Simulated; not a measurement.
Species: neutral krypton. Configuration: [Ar] 3d10 4s1 4p6 5s1 (not the ground configuration). Method: scalar-relativistic Kohn-Sham, B86b exchange with PBE correlation, spin-unpolarised, spherical densities, finite nucleus; Fermi nuclear charge, rms radius 4.1884 fm; computed with a radial shooting solver on a logarithmic mesh with Libxc functionals.

Unscreened Slater integrals over Kohn-Sham orbitals (cm^-1). Empty in this configuration: 5p.

\begin{tabular}{lr}
integral & value \\ \hline
F0(5s,5s) & 37036 \\
F0(5s,4p) & 47421 \\
G1(5s,4p) & 3072.1 \\
F0(5s,4s) & 48034 \\
G0(5s,4s) & 1640.5 \\
F0(5s,3d) & 50114 \\
G2(5s,3d) & 797.72 \\
F0(5s,5p) & 29763 \\
G1(5s,5p) & 17035 \\
F0(4p,4p) & 108750 \\
F2(4p,4p) & 56605 \\
F0(4p,4s) & 117580 \\
G1(4p,4s) & 77839 \\
F0(4p,3d) & 142380 \\
F2(4p,3d) & 29250 \\
G1(4p,3d) & 9604.0 \\
G3(4p,3d) & 8907.3 \\
F0(4p,5p) & 33774 \\
F2(4p,5p) & 4870.1 \\
G0(4p,5p) & 972.66 \\
G2(4p,5p) & 1173.6 \\
F0(4s,4s) & 129170 \\
F0(4s,3d) & 165110 \\
G2(4s,3d) & 13855 \\
F0(4s,5p) & 34046 \\
G1(4s,5p) & 1468.9 \\
F0(3d,3d) & 362510 \\
F2(3d,3d) & 174320 \\
F4(3d,3d) & 109830 \\
F0(3d,5p) & 34936 \\
F2(3d,5p) & 1307.2 \\
G1(3d,5p) & 345.72 \\
G3(3d,5p) & 329.02 \\
F0(5p,5p) & 25849 \\
F2(5p,5p) & 13621 \\
\end{tabular}

Run time: the calculation behind this took 0.16 s of wall time on one thread (processor not recorded).
